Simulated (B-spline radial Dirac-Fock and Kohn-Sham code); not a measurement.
**Ionisation of each subshell: B⁺**

System: boron as B⁺ in the configuration 1s2 2s2, inside a Watson sphere of charge -1 and radius 3 Å (a model of the Madelung potential; inside it an electron's potential energy is raised by 4.8 eV); nuclear rms radius 2.406 fm (A = 11).

These are calculated numbers from a B-spline atomic structure program; the model is relaxed Dirac-Fock hole states (ΔSCF) with Breit and QED corrections and a finite nucleus. The model has no electron correlation. Energies are counted from the vacuum level.

All terms are in eV, carry their sign (relaxation lowers the binding energy) and add up to the binding energy; ⟨r⟩ is the mean radius of the orbital in the initial state.

```csv
subshell,−ε (Koopmans),relaxation,Gaunt,retardation,QED,binding energy,⟨r⟩ (bohr)
K (1s),218.0,-5.11,-0.04,0.00,-0.01,212.9,0.325
L1 (2s),18.99,-0.33,0.00,0.00,0.00,18.65,1.798
```
